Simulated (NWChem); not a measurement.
```json
[
 {"": "A", "SMILES": "C[Si]F", "formula": "CH3FSi, singlet", "geometry optimised at": "PBE0/def2-SVP"},
 {"": "B", "SMILES": "O=C=[N][AlH][OH]", "formula": "CH2AlNO2", "geometry optimised at": "PBE0/def2-SVP"},
 {"": "C", "SMILES": "[Ge]([Cl])[CH3]", "formula": "CH3ClGe, singlet", "geometry optimised at": "PBE0/def2-SVP"},
 {"": "D", "SMILES": "C#C[SiH2]C", "formula": "C3H6Si", "geometry optimised at": "PBE-D3(BJ)/def2-SVP"}
]
```

Question: Rank by dipole moment, lowest first, as NWChem gives it at MN15/def2-TZVP. Flexible species stand in one conformer each, which need not be the lowest.

Answer: D (0.82 D), A (1.59 D), C (2.29 D), B (3.29 D)
